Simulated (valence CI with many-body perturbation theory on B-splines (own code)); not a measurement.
Energy levels of Ra LXXVI

Method: valence CI with perturbative core correlation (CI+MBPT): three valence electrons over a frozen Dirac-Fock core [Ne], radial functions for each j: 9 s, 9 p, 8 d, 6 f, 3 g, 1 h, with the one-electron correlation potential Σ1, the two-electron term Σ2, the three-electron term Σ3, Breit, model QED; selected CI, second order for the rest, scaled by the run's own slope (own B-spline code, finite nucleus).

No measured spectrum was set against this ion. As an estimate, large intervals hold to a few tenths of a per cent, small ones and those within an open d or f shell to about a per cent.

Levels 1 to 33 of 33, with energies above the lowest level, (3s^2 3p1/2) J=1/2. "Leading %" is the weight of the configuration and term that name the level; weights of strongly mixed levels are sums over their largest components and can fall short, so below about 35 % the name and the second component can differ from the true leading terms, or belong to a minority configuration. In the jj column 3d3/2^4 stands for four electrons in 3d with j = 3/2. Lifetimes count E1, E2, E3, M1 and M2 decay at the calculated energies, and are blank where another channel may lead or the interval is too uncertain; long ones can be off by a factor of two.

```
No.  Configuration  Term    J  E (Ry)  Leading %  Lifetime   Second component              Leading jj
  1         3s2 3p   2P°  1/2    0.00        100                                   3s^2 3p1/2 (100 %)
  2         3s 3p2    4P  1/2   16.50         49   15.5 ps     32 % 3s 3p2 2S      3s 3p1/2^2 (100 %)
  3         3s2 3p   2P°  3/2   62.04         99    159 ps                          3s^2 3p3/2 (99 %)
  4         3s 3p2    4P  3/2   75.63         87   12.8 ps     10 % 3s 3p2 2D   3s 3p1/2 3p3/2 (99 %)
  5         3s 3p2    2D  5/2   77.35         64   40.9 ps     36 % 3s 3p2 4P   3s 3p1/2 3p3/2 (99 %)
  6         3s 3p2    2D  3/2   79.02         42    363 fs     29 % 3s 3p2 2P   3s 3p1/2 3p3/2 (74 %)
  7         3s 3p2    2P  1/2   80.14         68   73.6 fs     31 % 3s 3p2 4P  3s 3p1/2 3p3/2 (100 %)
  8         3s2 3d    2D  3/2   83.76         73   54.0 fs     17 % 3s 3p2 2D       3s^2 3d3/2 (73 %)
  9       3s 3p 3d   4F°  3/2   94.62         52   3.25 ps  13 % 3s 3p 3d 2D°   3s 3p1/2 3d3/2 (79 %)
 10            3p3   2P°  3/2   96.00         28    526 fs  24 % 3s 3p 3d 4F°    3p1/2^2 3p3/2 (58 %)
 11         3s2 3d    2D  5/2   96.11         98   1.45 ps                          3s^2 3d5/2 (98 %)
 12       3s 3p 3d   4F°  5/2   96.61         39   22.7 ps  35 % 3s 3p 3d 2F°   3s 3p1/2 3d3/2 (99 %)
 13       3s 3p 3d   4D°  1/2   99.15         54   95.3 fs  40 % 3s 3p 3d 2P°  3s 3p1/2 3d3/2 (100 %)
 14       3s 3p 3d   4D°  3/2  100.10         26   56.2 fs  22 % 3s 3p 3d 2P°   3s 3p1/2 3d3/2 (80 %)
 15       3s 3p 3d   4P°  5/2  110.03         38   1.52 ps  32 % 3s 3p 3d 4D°  3s 3p1/2 3d5/2 (100 %)
 16       3s 3p 3d   2F°  7/2  111.45         39   1.83 ps  38 % 3s 3p 3d 4F°  3s 3p1/2 3d5/2 (100 %)
 17       3s 3p 3d   2F°  5/2  112.36         50   1.64 ps  23 % 3s 3p 3d 2D°   3s 3p1/2 3d5/2 (99 %)
 18       3s 3p 3d   2P°  3/2  112.69         38    714 fs  32 % 3s 3p 3d 2D°   3s 3p1/2 3d5/2 (96 %)
 19         3p2 3d    2D  3/2  114.81         43   4.38 ps     33 % 3p2 3d 4F    3p1/2^2 3d3/2 (99 %)
 20         3p2 3d    2D  5/2  129.74         36   1.43 ps     19 % 3p2 3d 4D    3p1/2^2 3d5/2 (99 %)
 21         3s 3p2    4P  5/2  138.67         64    307 fs     36 % 3s 3p2 2D      3s 3p3/2^2 (100 %)
 22         3s 3p2    2S  1/2  142.15         67    101 fs     20 % 3s 3p2 4P       3s 3p3/2^2 (99 %)
 23         3s 3p2    2P  3/2  142.80         58   49.9 fs     32 % 3s 3p2 2D       3s 3p3/2^2 (99 %)
 24            3p3   2D°  5/2  156.30         56    202 fs  17 % 3s 3p 3d 2D°    3p1/2 3p3/2^2 (56 %)
 25            3p3   4S°  3/2  157.01         47   73.4 fs       39 % 3p3 2D°    3p1/2 3p3/2^2 (86 %)
 26            3p3   2P°  1/2  158.45         49   96.2 fs  37 % 3s 3p 3d 4P°   3s 3p3/2 3d3/2 (50 %)
 27       3s 3p 3d   4D°  3/2  158.72         42   81.7 fs  30 % 3s 3p 3d 4P°   3s 3p3/2 3d3/2 (92 %)
 28       3s 3p 3d   4P°  1/2  158.98         45    110 fs       31 % 3p3 2P°   3s 3p3/2 3d3/2 (68 %)
 29       3s 3p 3d   2F°  7/2  159.34         44    133 fs  42 % 3s 3p 3d 4F°   3s 3p3/2 3d3/2 (98 %)
 30       3s 3p 3d   4D°  5/2  159.42         28   64.6 fs       28 % 3p3 2D°   3s 3p3/2 3d3/2 (70 %)
 31       3s 3p 3d   2D°  3/2  162.12         57   45.4 fs  17 % 3s 3p 3d 4P°   3s 3p3/2 3d3/2 (92 %)
 32       3s 3p 3d   2F°  5/2  163.12         60   38.9 fs       13 % 3p3 2D°   3s 3p3/2 3d3/2 (86 %)
 33       3s 3p 3d   2P°  1/2  163.79         57   35.5 fs  19 % 3s 3p 3d 4D°   3s 3p3/2 3d3/2 (80 %)
```

The ionisation energy to 3s2 1S_0 of the next ion comes out as 10365 eV (NIST: 10360 ± 100 eV (theoretical)). All 33 levels together are meant to be complete up to 168.61 Ry.

Timing: the run behind this took 14 s on one thread of Arm Neoverse V2. The host was shared with other jobs, which can slow a run.
